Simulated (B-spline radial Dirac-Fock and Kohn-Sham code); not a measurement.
The computed values come from a B-spline atomic structure program: Dirac-Fock ΔSCF + Breit + QED. Free neutral atoms.

**Question.** Order these X-ray lines by photon energy, lowest first.
A. Ba Kβ2''
B. Gd Kβ2''
C. Dy Kβ3
D. In Kα2
E. Ag Kβ1
F. No Lγ4

**Answer.** D (24000.0 eV), E (24938.9 eV), F (28934.0 eV), A (37233.5 eV), B (49924.8 eV), C (51940.5 eV).
